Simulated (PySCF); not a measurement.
Compound: C7H13P.
Atom-mapped SMILES: `[CH3:1][C:2]#[C:3][PH:4][CH2:5][CH:6]([CH3:7])[CH3:8]` (hydrogens: H9, H10, H11 on C1; H12 on P4; H13, H14 on C5; H15 on C6; H16, H17, H18 on C7; H19, H20, H21 on C8)

The same species was optimised twice, with GFN2-xTB and with PBE0-D3(BJ)/def2-SVP (PySCF), and the same property calculations (PySCF, gas phase) were run on both structures.

```tsv
coordinate	GFN2-xTB	PBE0-D3(BJ)/def2-SVP	change
C2≡C3 (Å)	1.205	1.218	+0.013
C1–C2 (Å)	1.446	1.452	+0.006
C3–P4 (Å)	1.765	1.770	+0.005
C5–C6 (Å)	1.530	1.533	+0.003
P4–C5 (Å)	1.874	1.873	-0.001
C6–C8 (Å)	1.526	1.525	-0.001
C6–C7 (Å)	1.525	1.525	0.000
C3–P4–C5 (°)	99.3	101.9	+2.6
C1–C2–C3 (°)	177.3	179.6	+2.3
C5–C6–C8 (°)	110.6	112.0	+1.4
C5–C6–C7 (°)	110.9	112.2	+1.3
C2–C3–P4 (°)	173.0	174.2	+1.2
C7–C6–C8 (°)	110.4	111.4	+1.0
P4–C5–C6 (°)	113.6	114.5	+0.9
C3–P4–C5–C6 (°)	-92	-92	0
P4–C5–C6–C7 (°)	60	61	+1
```

Rotational constants: A = 2833, B = 893.9, C = 750.5 MHz (GFN2-xTB) against A = 2792, B = 865.1, C = 726.1 MHz (PBE0-D3(BJ)/def2-SVP). Point groups within 0.08 Å: C1 and C1.

On the GFN2-xTB structure: HOMO (eV) -6.57 [PBE0/pcSseg-1]; LUMO (eV) 0.28 [PBE0/pcSseg-1]; dipole (D) 1.58 [PBE0/pcSseg-1]; GIAO shielding of C1 (ppm) 180.7 [PBE0/pcSseg-1]; GIAO shielding of C2 (ppm) 78.9 [PBE0/pcSseg-1]; GIAO shielding of C3 (ppm) 102.7 [PBE0/pcSseg-1]; GIAO shielding of P4 (ppm) 471.7 [PBE0/pcSseg-1]; GIAO shielding of C5 (ppm) 148.4 [PBE0/pcSseg-1]; GIAO shielding of C6 (ppm) 156.5 [PBE0/pcSseg-1]; GIAO shielding of C7/C8 (mean) (ppm) 162.0 [PBE0/pcSseg-1].

Q: What do these properties become on the PBE0-D3(BJ)/def2-SVP structure?

A: 
```
                                    property          level  on GFN2-xTB  on PBE0-D3(BJ)/def2-SVP  change
                                   HOMO (eV)  PBE0/pcSseg-1        -6.57                    -6.45   +0.12
                                   LUMO (eV)  PBE0/pcSseg-1         0.28                     0.18   -0.10
                                  dipole (D)  PBE0/pcSseg-1         1.58                     1.59   +0.01
energy, GFN2-xTB geometry as zero (kcal/mol)  PBE0/pcSseg-1          0.0                     -1.4    -1.4
                  GIAO shielding of C1 (ppm)  PBE0/pcSseg-1        180.7                    178.3    -2.4
                  GIAO shielding of C2 (ppm)  PBE0/pcSseg-1         78.9                     76.5    -2.4
                  GIAO shielding of C3 (ppm)  PBE0/pcSseg-1        102.7                    102.1    -0.6
                  GIAO shielding of P4 (ppm)  PBE0/pcSseg-1        471.7                    450.8   -20.9
                  GIAO shielding of C5 (ppm)  PBE0/pcSseg-1        148.4                    149.3    +0.9
                  GIAO shielding of C6 (ppm)  PBE0/pcSseg-1        156.5                    155.7    -0.8
        GIAO shielding of C7/C8 (mean) (ppm)  PBE0/pcSseg-1        162.0                    160.9    -1.1
```

The heavy atoms differ by 0.051 Å rms after alignment. Among bonds between heavy atoms C2≡C3 changes most (+0.013 Å). Changes are differences of the printed values. Neither structure is proved a minimum here.

The values belong to the conformer `[CH3:1][C:2]#[C:3][PH:4][CH2:5][CH:6]([CH3:7])[CH3:8]`: C3–P4–C5–C6 -92°, P4–C5–C6–C7 61°.

Wall-clock times with 21 atoms in the input: PBE0/pcSseg-1 NMR shielding (2 runs), 49 to 87 s each; PBE0-D3(BJ)/def2-SVP geometry optimisation, 1.9 min. They ran on one thread of Arm Neoverse V1 (where recorded). Each time covers all that its run computed. Some hosts were shared with other jobs.
